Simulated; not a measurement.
# Molecular dynamics of ClF$_{2}$GeH$_{3}$

The input (input.yaml):

```yaml
crystal:
  periodic: [false, false, false]
  atoms:
    - { symbol: Ge, position_ang: [0.139098, -0.268888, -0.054789] }
    - { symbol: H, position_ang: [0.866754, 0.381338, 1.444636] }
    - { symbol: Cl, position_ang: [1.862282, 0.400882, -1.135077] }
    - { symbol: H, position_ang: [-1.081231, 0.616832, -0.039445] }
    - { symbol: F, position_ang: [-0.269347, -1.628155, -1.016719] }
    - { symbol: F, position_ang: [0.068738, -1.496914, 1.480149] }
    - { symbol: H, position_ang: [0.574208, -0.523095, 1.788046] }
basis:
  gaussian: { orbitals: def2-SVP }
hamiltonian:
  xc: hf
md:
  timestep: 0.5
  n_steps: 200
  ensemble: nve
  temperature: 300.0
  initial_velocities: maxwell_boltzmann
  seed: 2532
```

Launched with:

```bash
$ dft run input.yaml --threads 1 --pin off --max-ram 2048MiB --backend cpu --events-out ev --progress --plain --runs-dir out
```

It starts at the highest image of a converged band. Of that band: Neighbouring images differ by up to 2.5 eV, so the band resolves the path poorly. A vibrational analysis at the climbing image gives one clearly imaginary mode, 1727i cm⁻¹: a first-order saddle point.

Output, in part (one step line in 3, the closing report, with atoms numbered from 0):

```
md step     0: t =     0.00 fs  T =   300.0 K  F+E_penalty+E_count = -74420.50379803 eV  E_kin = 0.193890 eV  conserved = -74420.30990804 eV  (35 SCF iters)
md step     3: t =     1.50 fs  T =   276.7 K  F+E_penalty+E_count = -74420.48864643 eV  E_kin = 0.178853 eV  conserved = -74420.30979375 eV  (36 SCF iters)
md step     6: t =     3.00 fs  T =   232.5 K  F+E_penalty+E_count = -74420.45982039 eV  E_kin = 0.150291 eV  conserved = -74420.30952914 eV  (36 SCF iters)
md step     9: t =     4.50 fs  T =   219.4 K  F+E_penalty+E_count = -74420.45125580 eV  E_kin = 0.141805 eV  conserved = -74420.30945070 eV  (37 SCF iters)
md step    12: t =     6.00 fs  T =   254.7 K  F+E_penalty+E_count = -74420.47419968 eV  E_kin = 0.164637 eV  conserved = -74420.30956300 eV  (36 SCF iters)
md step    15: t =     7.50 fs  T =   320.2 K  F+E_penalty+E_count = -74420.51642643 eV  E_kin = 0.206916 eV  conserved = -74420.30951046 eV  (36 SCF iters)
md step    18: t =     9.00 fs  T =   426.1 K  F+E_penalty+E_count = -74420.58467819 eV  E_kin = 0.275420 eV  conserved = -74420.30925866 eV  (35 SCF iters)
md step    21: t =    10.50 fs  T =   612.4 K  F+E_penalty+E_count = -74420.70560961 eV  E_kin = 0.395809 eV  conserved = -74420.30980025 eV  (33 SCF iters)
md step    24: t =    12.00 fs  T =   786.6 K  F+E_penalty+E_count = -74420.81915455 eV  E_kin = 0.508404 eV  conserved = -74420.31075062 eV  (34 SCF iters)
md step    27: t =    13.50 fs  T =   915.9 K  F+E_penalty+E_count = -74420.90080194 eV  E_kin = 0.591973 eV  conserved = -74420.30882899 eV  (35 SCF iters)
md step    30: t =    15.00 fs  T =  1176.2 K  F+E_penalty+E_count = -74421.07229205 eV  E_kin = 0.760161 eV  conserved = -74420.31213144 eV  (33 SCF iters)
md step    33: t =    16.50 fs  T =  1179.5 K  F+E_penalty+E_count = -74421.07227242 eV  E_kin = 0.762311 eV  conserved = -74420.30996114 eV  (34 SCF iters)
md step    36: t =    18.00 fs  T =  1244.9 K  F+E_penalty+E_count = -74421.11366012 eV  E_kin = 0.804549 eV  conserved = -74420.30911066 eV  (34 SCF iters)
md step    39: t =    19.50 fs  T =  1522.9 K  F+E_penalty+E_count = -74421.29605194 eV  E_kin = 0.984245 eV  conserved = -74420.31180676 eV  (34 SCF iters)
md step    42: t =    21.00 fs  T =  1615.4 K  F+E_penalty+E_count = -74421.35317562 eV  E_kin = 1.044028 eV  conserved = -74420.30914729 eV  (34 SCF iters)
md step    45: t =    22.50 fs  T =  1773.8 K  F+E_penalty+E_count = -74421.45802348 eV  E_kin = 1.146401 eV  conserved = -74420.31162254 eV  (34 SCF iters)
md step    48: t =    24.00 fs  T =  1758.9 K  F+E_penalty+E_count = -74421.44709781 eV  E_kin = 1.136757 eV  conserved = -74420.31034114 eV  (35 SCF iters)
md step    51: t =    25.50 fs  T =  1737.8 K  F+E_penalty+E_count = -74421.43182024 eV  E_kin = 1.123168 eV  conserved = -74420.30865200 eV  (35 SCF iters)
md step    54: t =    27.00 fs  T =  2001.0 K  F+E_penalty+E_count = -74421.60460828 eV  E_kin = 1.293244 eV  conserved = -74420.31136414 eV  (35 SCF iters)
md step    57: t =    28.50 fs  T =  2143.6 K  F+E_penalty+E_count = -74421.69469737 eV  E_kin = 1.385389 eV  conserved = -74420.30930813 eV  (35 SCF iters)
md step    60: t =    30.00 fs  T =  2392.9 K  F+E_penalty+E_count = -74421.85780048 eV  E_kin = 1.546535 eV  conserved = -74420.31126499 eV  (35 SCF iters)
md step    63: t =    31.50 fs  T =  2531.2 K  F+E_penalty+E_count = -74421.94685909 eV  E_kin = 1.635883 eV  conserved = -74420.31097643 eV  (35 SCF iters)
md step    66: t =    33.00 fs  T =  2571.0 K  F+E_penalty+E_count = -74421.97013465 eV  E_kin = 1.661629 eV  conserved = -74420.30850547 eV  (35 SCF iters)
md step    69: t =    34.50 fs  T =  2913.0 K  F+E_penalty+E_count = -74422.19421673 eV  E_kin = 1.882690 eV  conserved = -74420.31152643 eV  (35 SCF iters)
md step    72: t =    36.00 fs  T =  3095.3 K  F+E_penalty+E_count = -74422.31073153 eV  E_kin = 2.000525 eV  conserved = -74420.31020688 eV  (36 SCF iters)
md step    75: t =    37.50 fs  T =  3250.9 K  F+E_penalty+E_count = -74422.41209308 eV  E_kin = 2.101050 eV  conserved = -74420.31104273 eV  (35 SCF iters)
md step    78: t =    39.00 fs  T =  3305.0 K  F+E_penalty+E_count = -74422.44702886 eV  E_kin = 2.136036 eV  conserved = -74420.31099242 eV  (34 SCF iters)
md step    81: t =    40.50 fs  T =  3259.9 K  F+E_penalty+E_count = -74422.41548824 eV  E_kin = 2.106842 eV  conserved = -74420.30864647 eV  (34 SCF iters)
md step    84: t =    42.00 fs  T =  3495.8 K  F+E_penalty+E_count = -74422.57072754 eV  E_kin = 2.259322 eV  conserved = -74420.31140520 eV  (35 SCF iters)
md step    87: t =    43.50 fs  T =  3575.0 K  F+E_penalty+E_count = -74422.62090020 eV  E_kin = 2.310511 eV  conserved = -74420.31038915 eV  (35 SCF iters)
md step    90: t =    45.00 fs  T =  3603.8 K  F+E_penalty+E_count = -74422.63985059 eV  E_kin = 2.329124 eV  conserved = -74420.31072703 eV  (34 SCF iters)
md step    93: t =    46.50 fs  T =  3566.6 K  F+E_penalty+E_count = -74422.61601799 eV  E_kin = 2.305113 eV  conserved = -74420.31090527 eV  (35 SCF iters)
md step    96: t =    48.00 fs  T =  3463.5 K  F+E_penalty+E_count = -74422.54706662 eV  E_kin = 2.238472 eV  conserved = -74420.30859488 eV  (34 SCF iters)
md step    99: t =    49.50 fs  T =  3664.8 K  F+E_penalty+E_count = -74422.68005137 eV  E_kin = 2.368544 eV  conserved = -74420.31150712 eV  (34 SCF iters)
md step   102: t =    51.00 fs  T =  3696.7 K  F+E_penalty+E_count = -74422.69970079 eV  E_kin = 2.389195 eV  conserved = -74420.31050602 eV  (33 SCF iters)
md step   105: t =    52.50 fs  T =  3673.8 K  F+E_penalty+E_count = -74422.68432554 eV  E_kin = 2.374347 eV  conserved = -74420.30997868 eV  (32 SCF iters)
md step   108: t =    54.00 fs  T =  3678.3 K  F+E_penalty+E_count = -74422.68838247 eV  E_kin = 2.377303 eV  conserved = -74420.31107966 eV  (34 SCF iters)
md step   111: t =    55.50 fs  T =  3604.0 K  F+E_penalty+E_count = -74422.63805957 eV  E_kin = 2.329292 eV  conserved = -74420.30876731 eV  (33 SCF iters)
md step   114: t =    57.00 fs  T =  3818.8 K  F+E_penalty+E_count = -74422.77929685 eV  E_kin = 2.468068 eV  conserved = -74420.31122910 eV  (35 SCF iters)
md step   117: t =    58.50 fs  T =  3907.2 K  F+E_penalty+E_count = -74422.83618319 eV  E_kin = 2.525202 eV  conserved = -74420.31098159 eV  (33 SCF iters)
md step   120: t =    60.00 fs  T =  3885.0 K  F+E_penalty+E_count = -74422.82047921 eV  E_kin = 2.510884 eV  conserved = -74420.30959529 eV  (33 SCF iters)
md step   123: t =    61.50 fs  T =  3916.2 K  F+E_penalty+E_count = -74422.84240703 eV  E_kin = 2.531045 eV  conserved = -74420.31136181 eV  (33 SCF iters)
md step   126: t =    63.00 fs  T =  3831.1 K  F+E_penalty+E_count = -74422.78535984 eV  E_kin = 2.476055 eV  conserved = -74420.30930468 eV  (33 SCF iters)
md step   129: t =    64.50 fs  T =  3956.9 K  F+E_penalty+E_count = -74422.86838259 eV  E_kin = 2.557368 eV  conserved = -74420.31101413 eV  (33 SCF iters)
md step   132: t =    66.00 fs  T =  3987.7 K  F+E_penalty+E_count = -74422.88870730 eV  E_kin = 2.577236 eV  conserved = -74420.31147150 eV  (34 SCF iters)
md step   135: t =    67.50 fs  T =  3858.0 K  F+E_penalty+E_count = -74422.80225071 eV  E_kin = 2.493419 eV  conserved = -74420.30883141 eV  (35 SCF iters)
md step   138: t =    69.00 fs  T =  3838.2 K  F+E_penalty+E_count = -74422.79222182 eV  E_kin = 2.480615 eV  conserved = -74420.31160646 eV  (34 SCF iters)
md step   141: t =    70.50 fs  T =  3676.3 K  F+E_penalty+E_count = -74422.68520366 eV  E_kin = 2.375997 eV  conserved = -74420.30920712 eV  (35 SCF iters)
md step   144: t =    72.00 fs  T =  3732.8 K  F+E_penalty+E_count = -74422.72295305 eV  E_kin = 2.412529 eV  conserved = -74420.31042379 eV  (35 SCF iters)
md step   147: t =    73.50 fs  T =  3781.6 K  F+E_penalty+E_count = -74422.75623216 eV  E_kin = 2.444023 eV  conserved = -74420.31220930 eV  (34 SCF iters)
md step   150: t =    75.00 fs  T =  3609.0 K  F+E_penalty+E_count = -74422.64047762 eV  E_kin = 2.332483 eV  conserved = -74420.30799454 eV  (35 SCF iters)
md step   153: t =    76.50 fs  T =  3656.2 K  F+E_penalty+E_count = -74422.67480957 eV  E_kin = 2.362993 eV  conserved = -74420.31181627 eV  (35 SCF iters)
md step   156: t =    78.00 fs  T =  3551.9 K  F+E_penalty+E_count = -74422.60506491 eV  E_kin = 2.295601 eV  conserved = -74420.30946370 eV  (35 SCF iters)
md step   159: t =    79.50 fs  T =  3596.5 K  F+E_penalty+E_count = -74422.63456171 eV  E_kin = 2.324446 eV  conserved = -74420.31011533 eV  (35 SCF iters)
md step   162: t =    81.00 fs  T =  3668.1 K  F+E_penalty+E_count = -74422.68268070 eV  E_kin = 2.370681 eV  conserved = -74420.31199931 eV  (35 SCF iters)
md step   165: t =    82.50 fs  T =  3563.1 K  F+E_penalty+E_count = -74422.61082452 eV  E_kin = 2.302814 eV  conserved = -74420.30801078 eV  (34 SCF iters)
md step   168: t =    84.00 fs  T =  3681.1 K  F+E_penalty+E_count = -74422.69114671 eV  E_kin = 2.379101 eV  conserved = -74420.31204588 eV  (36 SCF iters)
md step   171: t =    85.50 fs  T =  3606.0 K  F+E_penalty+E_count = -74422.63997608 eV  E_kin = 2.330528 eV  conserved = -74420.30944847 eV  (35 SCF iters)
md step   174: t =    87.00 fs  T =  3660.0 K  F+E_penalty+E_count = -74422.67572786 eV  E_kin = 2.365474 eV  conserved = -74420.31025430 eV  (35 SCF iters)
md step   177: t =    88.50 fs  T =  3710.4 K  F+E_penalty+E_count = -74422.71012584 eV  E_kin = 2.398027 eV  conserved = -74420.31209929 eV  (34 SCF iters)
md step   180: t =    90.00 fs  T =  3574.6 K  F+E_penalty+E_count = -74422.61818974 eV  E_kin = 2.310238 eV  conserved = -74420.30795148 eV  (35 SCF iters)
md step   183: t =    91.50 fs  T =  3678.3 K  F+E_penalty+E_count = -74422.68955048 eV  E_kin = 2.377263 eV  conserved = -74420.31228771 eV  (34 SCF iters)
md step   186: t =    93.00 fs  T =  3552.7 K  F+E_penalty+E_count = -74422.60573031 eV  E_kin = 2.296134 eV  conserved = -74420.30959681 eV  (34 SCF iters)
md step   189: t =    94.50 fs  T =  3531.0 K  F+E_penalty+E_count = -74422.59202611 eV  E_kin = 2.282087 eV  conserved = -74420.30993934 eV  (34 SCF iters)
md step   192: t =    96.00 fs  T =  3556.1 K  F+E_penalty+E_count = -74422.61012399 eV  E_kin = 2.298307 eV  conserved = -74420.31181687 eV  (34 SCF iters)
md step   195: t =    97.50 fs  T =  3443.3 K  F+E_penalty+E_count = -74422.53332636 eV  E_kin = 2.225377 eV  conserved = -74420.30794950 eV  (34 SCF iters)
md step   198: t =    99.00 fs  T =  3573.9 K  F+E_penalty+E_count = -74422.62194184 eV  E_kin = 2.309809 eV  conserved = -74420.31213261 eV  (34 SCF iters)
md step   200: t =   100.00 fs  T =  3532.0 K  F+E_penalty+E_count = -74422.59311676 eV  E_kin = 2.282720 eV  conserved = -74420.31039693 eV  (35 SCF iters)
Total energy: -74422.59311676 eV, -2734.9798515957 hartree
Atom 0 at     0.183768     0.225355    -0.507974 Å, force    -0.057473     0.188558     0.926937 eV/Å
Atom 1 at     0.123571     0.770694     0.939802 Å, force     0.210006     0.414866    -0.709801 eV/Å
Atom 2 at     1.987744     0.502064    -1.609121 Å, force     0.314930     0.264358     0.034980 eV/Å
Atom 3 at    -0.931317     0.601980    -1.454033 Å, force    -0.231135    -0.084368     0.018975 eV/Å
Atom 4 at     0.207610    -1.428327    -0.106633 Å, force    -0.226097    -0.777153    -0.281001 eV/Å
Atom 5 at    -0.738279    -3.641327     3.174607 Å, force     1.302049     0.597405     2.087481 eV/Å
Atom 6 at    -0.242611    -3.417244     3.943082 Å, force    -1.312279    -0.603666    -2.077570 eV/Å
Dipole moment:    -0.129128     0.531679     0.394430 e Å
```

All steps were run. The conserved energy stayed within 0.37 meV per atom of its start (net change -0.07 meV per atom), so the integration is sound. The kinetic energy rose, since the run started high on the potential surface and went downhill. It ends in pieces (ClFGeH2 + FH), so much of that is their flight and rotation, not heat. A run of 0.1 ps of so small a system gives no equilibrium averages. The orbitals stay closed-shell, which can raise the energy where a bond breaks towards radicals; this wasn't checked here.

Between its relaxed ends the band would form Ge1–F6, H2–H7 and break Ge1–H2, F6–H7. These pairs go: Ge1–F6 1.97 → 5.42 Å, H2–H7 1.01 → 5.17 Å, Ge1–H2 1.79 → 1.55 Å, F6–H7 1.14 → 0.94 Å. In the last frame they stand as before the step (other bonds may differ from the relaxed reactants and products). It ends as ClFGeH2 + FH. Pairs count as bonded within 1.25 times the sum of covalent radii (0.12 Å more for H–H).

Last frame:

```xyz
7
Properties=species:S:1:pos:R:3
Ge 0.184 0.225 -0.508
H 0.124 0.771 0.940
Cl 1.988 0.502 -1.609
H -0.931 0.602 -1.454
F 0.208 -1.428 -0.107
F -0.738 -3.641 3.175
H -0.243 -3.417 3.943
```

The run took 6.5 min on 1 thread of Arm Neoverse V1, on a shared host, peak memory 0.19 GiB.
